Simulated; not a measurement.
Input:

Input:
```yaml
crystal:
  periodic: [false, false, false]
  atoms:
    - {symbol: Pb, position_ang: [0.02949563, 0.00766452, 1.14385650]}
    - {symbol: I, position_ang: [1.18681584, -2.05963513, -0.55803404]}
    - {symbol: I, position_ang: [-1.19633199, 2.01947289, -0.57660143]}
basis:
  gaussian:
    orbitals: def2-TZVP
hamiltonian:
  xc: b3lyp
  dispersion: d3bj
total_charge: -1
magnetization: {spin_polarized: true, initial_magnetization: 1}
relax: {f_tol: 0.002, max_steps: 150}
```

Problem. What final total energy does it print?

Solution. -788.75692 Eh (B3LYP-D3(BJ)/def2-TZVP). The basis has 150 functions.
